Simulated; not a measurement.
Species: Xe4+. Configuration: [Kr] 4d10 5s2 5p2. Method: Dirac Kohn-Sham, BP86, spin-unpolarised, spherical densities, point nucleus; open shells fill j = l - 1/2 first; computed with a radial shooting solver on a logarithmic mesh with Libxc functionals.

Unscreened Slater integrals over Kohn-Sham orbitals (eV). Large and small components are both included. Empty in this configuration: 5p3/2.

\begin{tabular}{lr}
integral & value \\ \hline
F0(5p1/2,5p1/2) & 12.903 \\
F0(5p1/2,5s1/2) & 13.532 \\
G1(5p1/2,5s1/2) & 9.2927 \\
F0(5p1/2,4d5/2) & 15.880 \\
G3(5p1/2,4d5/2) & 1.4973 \\
F0(5p1/2,4d3/2) & 15.906 \\
G1(5p1/2,4d3/2) & 1.5497 \\
F0(5p1/2,5p3/2) & 12.694 \\
G2(5p1/2,5p3/2) & 6.9084 \\
F0(5s1/2,5s1/2) & 14.300 \\
F0(5s1/2,4d5/2) & 17.319 \\
G2(5s1/2,4d5/2) & 2.1870 \\
F0(5s1/2,4d3/2) & 17.352 \\
G2(5s1/2,4d3/2) & 2.1196 \\
F0(5s1/2,5p3/2) & 13.280 \\
G1(5s1/2,5p3/2) & 8.8959 \\
F0(4d5/2,4d5/2) & 28.052 \\
F2(4d5/2,4d5/2) & 14.246 \\
F4(4d5/2,4d5/2) & 9.4799 \\
F0(4d5/2,4d3/2) & 28.219 \\
F2(4d5/2,4d3/2) & 14.325 \\
G2(4d5/2,4d3/2) & 14.309 \\
G4(4d5/2,4d3/2) & 9.5234 \\
F0(4d5/2,5p3/2) & 15.444 \\
F2(4d5/2,5p3/2) & 4.5935 \\
G1(4d5/2,5p3/2) & 1.4160 \\
G3(4d5/2,5p3/2) & 1.3543 \\
F0(4d3/2,4d3/2) & 28.390 \\
F2(4d3/2,4d3/2) & 14.409 \\
F0(4d3/2,5p3/2) & 15.469 \\
F2(4d3/2,5p3/2) & 4.5437 \\
G1(4d3/2,5p3/2) & 1.3757 \\
G3(4d3/2,5p3/2) & 1.3230 \\
F0(5p3/2,5p3/2) & 12.499 \\
F2(5p3/2,5p3/2) & 6.8351 \\
\end{tabular}

Cost: the run behind this took 0.13 s of wall time on one thread (processor not recorded).
